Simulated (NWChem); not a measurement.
System: C$_{4}$H$_{4}$N$_{2}$; SMILES N#CC=C=CN

```xyz
10

N      0.6813    -2.9038     0.0965
C      0.0182    -1.9594    -0.0541
C     -0.8122    -0.8045    -0.2531
C     -0.4417     0.4067     0.1088
C     -0.1065     1.6216     0.4794
N      0.4843     2.6140    -0.3097
H     -1.7767    -0.9940    -0.7289
H     -0.3636     1.9468     1.4874
H      0.9218     2.2688    -1.1568
H      1.1125     3.2206     0.2049
```
Atoms are numbered in this order, from 1.

Computed with NWChem. Coordinates come from a B3LYP/6-31G* (spherical d) optimisation.

Task: What does the run give for B3LYP/def2-SVP? Quantities: highest occupied level (eV); orbital gap (eV); dipole (D).

Result: 
```json
{
  "highest occupied level (eV)": "-6.50",
  "orbital gap (eV)": "5.07",
  "dipole (D)": "4.70"
}
```
